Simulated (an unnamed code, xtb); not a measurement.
Pulling on the Ge1–H3 bond in GeH5N (SMILES [NH2][GeH3]) (multiplicity 1 held, fragments rigid). Energies count from the point at 1.537 Å.
Geometry at that point (charge 0, multiplicity 1):
```xyz
7

Ge    -0.36017     0.04050     0.02988
N      1.47031    -0.14002    -0.20883
H     -1.03243    -0.90641    -0.97692
H     -0.70256     1.50788    -0.27309
H     -0.85896    -0.30670     1.45463
H      1.80696    -1.08530    -0.07686
H      2.02010     0.47463     0.37791
```

| level | energy at R = 4.918 Å (kcal/mol) | cost |
|---|---|---|
| GFN2-xTB | 95.70 | - |
| R-HF/cc-pVDZ | 169.65 | - |
| U-HF/cc-pVDZ | 70.51 | - |
| R-MP2/cc-pVDZ | 116.81 | - |
| U-MP2/cc-pVDZ | 83.83 | - |
| R-SCS-MP2/cc-pVDZ | 107.68 | - |
| U-SCS-MP2/cc-pVDZ | 86.23 | - |
| R-CCSD/cc-pVDZ | 96.06 | - |
| U-CCSD/cc-pVDZ | 86.68 | - |
| R-CCSD(T)/cc-pVDZ | 77.53 | - |
| U-CCSD(T)/cc-pVDZ | 86.77 | - |
| R-CCSDT/cc-pVDZ | 87.40 | - |
| R-CCSDT(Q)/cc-pVDZ | 86.20 | - |
| CASSCF(2,2)/cc-pVDZ | 79.98 | - |
| SC-NEVPT2 on CASSCF(2,2)/cc-pVDZ | 83.88 | ×1 |
| FIC-NEVPT4(SD) on CASSCF(2,2)/cc-pVDZ | 86.55 | ×1 |
| FIC-MRCISD on CASSCF(2,2)/cc-pVDZ | 86.20 | - |
| FIC-MRCISD+Q on CASSCF(2,2)/cc-pVDZ | 86.98 | ×1 |

The rows run from 70.51 (U-HF/cc-pVDZ) to 169.65 kcal/mol (R-HF/cc-pVDZ). In cc-pVDZ the value moves R-HF 169.65, R-MP2 116.81, R-CCSD 96.06, R-CCSD(T) 77.53, a shift of -92.12 from R-HF to R-CCSD(T). At this distance R-CCSD ends too high and R-CCSD(T) too low (R-CCSDT(Q) gives 86.20 and FIC-MRCISD+Q 86.98 kcal/mol): this is a failure of these two methods on a closed-shell reference once the bond is broken, not the bond's true energy.

Restricted levels (R-, RO-) in cc, def2 and unpolarised 6-31G sets keep to the state of the molecule at rest. Unrestricted levels (U-) break spin symmetry where that is lower. Active spaces are followed from a long bond inwards. Levels need not reach the same state.

Cores are frozen in the correlated methods. Filled d and f shells under p-block atoms count as core.

Doubts at one or more of the structures used: a restricted determinant that unrestricted orbitals would lower (R-HF/cc-pVDZ, R-MP2/cc-pVDZ, R-SCS-MP2/cc-pVDZ, R-CCSD/cc-pVDZ, R-CCSD(T)/cc-pVDZ, R-CCSDT/cc-pVDZ, R-CCSDT(Q)/cc-pVDZ); a spin-contaminated determinant (U-HF/cc-pVDZ, U-MP2/cc-pVDZ, U-SCS-MP2/cc-pVDZ, U-CCSD/cc-pVDZ, U-CCSD(T)/cc-pVDZ); other coupled-cluster roots lie near (R-CCSD/cc-pVDZ, R-CCSD(T)/cc-pVDZ, R-CCSDT/cc-pVDZ, R-CCSDT(Q)/cc-pVDZ); T1 above 0.05 (R-CCSD/cc-pVDZ, R-CCSD(T)/cc-pVDZ, R-CCSDT/cc-pVDZ, R-CCSDT(Q)/cc-pVDZ).

The values were computed with the unnamed code (Gaussian basis) for Hartree–Fock, density functionals and correlated methods; xtb for the GFN methods. Each number belongs to the level named beside it. The GFN methods have no spin term and hold the electronic entropy of 300 K.

Costs are rough ratios of core time to FIC-NEVPT4(SD) on CASSCF(2,2)/cc-pVDZ (about 3 s over the structures, on one shared machine); a dash marks a level with no comparable run of its own.

The unnamed code is a program for electronic structure.
